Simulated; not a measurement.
Values are calculated unless marked as measured or tabulated.
Species: Mc. Configuration: [Rn] 5f14 6d10 7s2 7p3 (a chosen configuration; the ground configuration is not known). Level of theory: Dirac Kohn-Sham, SOGGA, spin-unpolarised, spherical densities, finite nucleus; open shells fill j = l - 1/2 first; Fermi nuclear charge, rms radius 6.1 fm (estimated from 0.836 A^(1/3) + 0.57 fm) (a radial shooting solver on a logarithmic mesh with Libxc functionals).

Spin-orbit splittings of the eigenvalues, e(l+1/2) - e(l-1/2), with zeta = 2 splitting/(2l+1) and mean radii in bohr:

shell  occ.  splitting (eV)  zeta (eV)  <r> j=l-1/2  <r> j=l+1/2
2p        6           12640       8428      0.02928      0.04325
3p        6               ?          ?      0.09359       0.1185
3d       10           505.8      202.3       0.1008       0.1074
4p        6           882.7      588.5       0.2133       0.2584
4d       10           138.1      55.25       0.2494       0.2612
4f       14           41.00      11.71       0.2401       0.2455
5p        6           258.0      172.0       0.4352       0.5224
5d       10           35.78      14.31       0.5489       0.5741
5f       14           7.939      2.268       0.6503       0.6656
6p        6           57.49      38.33       0.9146        1.137
6d       10           4.894      1.958        1.425        1.531
7p        3           4.850      3.233        2.553        3.825

Estimate the 3p splitting.

Answer. 3071 eV (zeta = 2047 eV).

The calculation behind this took 0.3 s on one thread (processor not recorded).
